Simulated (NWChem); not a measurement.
|  | SMILES | formula | geometry optimised at |
|---|---|---|---|
| A | [ZnH2] | ZnH2 | B3LYP/6-31G* (spherical d) |
| B | [SeH2] | H2Se | B3LYP/6-31G* (spherical d) |
| C | [NH2][Ge][SiH3] | GeSiNH5, singlet | PBE0/def2-SVP |
| D | [BeH2] | BeH2 | B3LYP/6-31G* (spherical d) |

**Question.** Rank by vertical ionisation energy (ΔSCF), lowest first, as NWChem gives it at B3LYP/def2-SVP. Flexible species stand in one conformer each, which need not be the lowest.

**Answer.** C (8.21 eV), B (9.79 eV), A (10.50 eV), D (11.89 eV)
